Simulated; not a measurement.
Results of a calculation; reference values are marked as such.
Fm6+, configuration [Rn] 5f8. Code: a radial shooting solver on a logarithmic mesh with Libxc functionals. Model: scalar-relativistic Kohn-Sham, PBE, spin-unpolarised, spherical densities, point nucleus.

Normalised radial functions P(r) = r R(r), r in bohr:

r,5s,5p,6p
0.001373,0.2402,0.0131,0.0058
0.001585,0.2572,0.0163,0.0072
0.001831,0.2741,0.0204,0.0090
0.002114,0.2903,0.0255,0.0113
0.002461,0.3060,0.0322,0.0142
0.002842,0.3188,0.0401,0.0177
0.003283,0.3287,0.0498,0.0220
0.003791,0.3344,0.0617,0.0272
0.004378,0.3347,0.0763,0.0336
0.005056,0.3280,0.0938,0.0414
0.005839,0.3128,0.1150,0.0507
0.006744,0.2872,0.1400,0.0617
0.007788,0.2496,0.1694,0.0747
0.008995,0.1986,0.2032,0.0896
0.01039,0.1333,0.2413,0.1064
0.012,0.0539,0.2831,0.1247
0.01385,-0.0383,0.3271,0.1441
0.016,-0.1398,0.3710,0.1634
0.01848,-0.2449,0.4114,0.1811
0.02134,-0.3450,0.4431,0.1950
0.02465,-0.4285,0.4599,0.2022
0.02846,-0.4814,0.4539,0.1994
0.03287,-0.4890,0.4172,0.1829
0.03796,-0.4378,0.3422,0.1495
0.04384,-0.3196,0.2248,0.0973
0.05104,-0.1243,0.0563,0.0227
0.05895,0.1104,-0.1347,-0.0616
0.06808,0.3585,-0.3340,-0.1492
0.07862,0.5699,-0.5083,-0.2251
0.0908,0.6854,-0.6162,-0.2707
0.1049,0.6524,-0.6163,-0.2677
0.1211,0.4446,-0.4806,-0.2040
0.1399,0.0819,-0.2094,-0.0806
0.1615,-0.3592,0.1563,0.0827
0.1865,-0.7550,0.5338,0.2467
0.2154,-0.9670,0.8141,0.3603
0.2488,-0.8910,0.8926,0.3758
0.2873,-0.5053,0.7089,0.2683
0.3318,0.1077,0.2777,0.0521
0.3832,0.7826,-0.3052,-0.2155
0.4426,1.3303,-0.8905,-0.4477
0.5111,1.6115,-1.3267,-0.5568
0.5903,1.5867,-1.5150,-0.4872
0.6817,1.3212,-1.4428,-0.2401
0.7873,0.9436,-1.1804,0.1242
0.9093,0.5798,-0.8389,0.5096
1.059,0.2934,-0.5034,0.8340
1.222,0.1302,-0.2680,0.9965
1.412,0.0484,-0.1225,0.9999
1.63,0.0148,-0.0473,0.8709
1.883,0.0036,-0.0152,0.6652
2.175,0.0007,-0.0039,0.4459
2.511,0.0001,-0.0008,0.2607
2.9,0.0000,-0.0001,0.1309
3.35,0.0000,0.0000,0.0552
3.869,0.0000,0.0000,0.0191
4.468,0.0000,0.0000,0.0053

5s: eigenvalue -527.70 eV, 4 radial nodes at r = 0.0131, 0.0552, 0.144, 0.324 bohr, <r> = 0.565 bohr, 90 % of the charge inside 0.795 bohr. 5p: eigenvalue -371.83 eV, 3 radial nodes at r = 0.0534, 0.152, 0.356 bohr, <r> = 0.641 bohr, 90 % of the charge inside 0.908 bohr. 6p: eigenvalue -99.113 eV, 4 radial nodes at r = 0.0531, 0.151, 0.342, 0.752 bohr, <r> = 1.43 bohr, 90 % of the charge inside 2.02 bohr.

Timing: the calculation behind this took 0.19 s of wall time on one thread (processor not recorded).
